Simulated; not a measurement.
`S=C[CH2][GeH3]` and `[SiH3]SCC=S` differ in one atom or group.

PBE0-D4/def2-TZVP geometries, multiplicity 1. Each molecule was computed in one conformer, which needn't be the lowest.

Scalar relativity is left out up to krypton.

```csv
property,`S=C[CH2][GeH3]`
HOMO energy (B3LYP/def2-TZVPP) / eV,-6.15
HOMO energy (PBE0/def2-TZVPP) / eV,-6.39
LUMO energy (B3LYP/def2-TZVPP) / eV,-2.28
HOMO–LUMO gap (ωB97M-V/def2-TZVPP) / eV,8.62
size of the dipole moment (ωB97M-V/def2-TZVPP) / D,2.68
HOMO–LUMO gap (B3LYP/def2-TZVPP) / eV,3.88
```

Problem. Give the same properties after the change, and the shifts. (An estimate is asked.)

Solution. Computed: 
```csv
property,`[SiH3]SCC=S`,shift
HOMO energy (B3LYP/def2-TZVPP) / eV,-6.45,-0.30
HOMO energy (PBE0/def2-TZVPP) / eV,-6.70,-0.31
LUMO energy (B3LYP/def2-TZVPP) / eV,-2.62,-0.34
HOMO–LUMO gap (ωB97M-V/def2-TZVPP) / eV,8.59,-0.03
size of the dipole moment (ωB97M-V/def2-TZVPP) / D,1.21,-1.47
HOMO–LUMO gap (B3LYP/def2-TZVPP) / eV,3.83,-0.05
```

With PBE0 the HOMO falls by 0.31 eV and the LUMO falls by 0.36 eV, so the gap narrows by about 0.05 eV. PBE moves the HOMO by -0.29 eV and ωB97M-V by -0.31 eV. The zero-point energy changes by 10.8 kJ/mol with +3 modes. Dipoles are sizes alone; their direction can turn.

B3LYP here is the variant with VWN-RPA as its local correlation; programs differ in this.

Positive LUMOs are unbound, so they and the gaps depend on the basis.

Wall times of runs on species here (10 to 11 atoms): PBE0-D4/def2-TZVPP single point (2 runs), 4.2 to 5.5 s each; B97M-V/def2-TZVPP single point (2 runs), 5.5 to 13 s each; PBE0-D4/def2-TZVP relaxation (2 runs), 41 to 44 s each; PBE0-D4/def2-TZVP vibrational analysis (2 runs), 2 to 4 min each. They ran on 4 threads of Arm Neoverse N1 or Arm Neoverse V1 (where recorded). Some hosts were shared, so the times are rough. The program was a development build.
